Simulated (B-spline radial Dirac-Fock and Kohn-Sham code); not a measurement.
Am¹⁸⁺: eigenvalues, ΔSCF and the reference

System: the Am¹⁸⁺ ion, configuration [Xe] 4f14 5d9.

The density-functional columns are spherical, spin-unpolarised Dirac-Kohn-Sham results without Breit or QED terms: −ε is minus the orbital energy of the initial state and ΔSCF the difference of two total energies. The reference in the last column comes from relaxed Dirac-Fock hole states (ΔSCF) with Breit and QED corrections and a finite nucleus. All numbers are from a radial atomic solver, in eV; a selection of levels is shown. For the 1s level of heavy atoms much of the gap between ΔSCF and the reference is the Breit and QED part, -824.5 eV here; for other levels the error of the functional can be larger.

```csv
level,LDA −ε,LDA ΔSCF,Dirac-Fock
1s,125353.1,126175.1,125350.7
2s,23998.6,24165.0,24192.9
2p1/2,23215.5,23432.1,23330.3
2p3/2,18725.9,18892.4,18889.7
3s,6390.7,6447.4,6518.8
3p1/2,6026.3,6087.4,6128.2
3p3/2,4982.9,5035.8,5087.3
3d3/2,4398.7,4461.1,4478.0
4s,1921.0,1950.4,2000.1
4p1/2,1753.8,1783.4,1821.7
4p3/2,1476.0,1503.2,1542.3
4d3/2,1208.0,1235.5,1259.3
4f5/2,804.7,832.6,833.8
4f7/2,791.0,818.6,820.6
5s,696.7,714.0,727.5
5p1/2,628.4,645.4,652.7
5p3/2,555.1,570.7,580.0
5d,444.2,458.8,457.6
```

Values without a named source are computed, but for edge energies of neutral atoms, which are taken from tables.
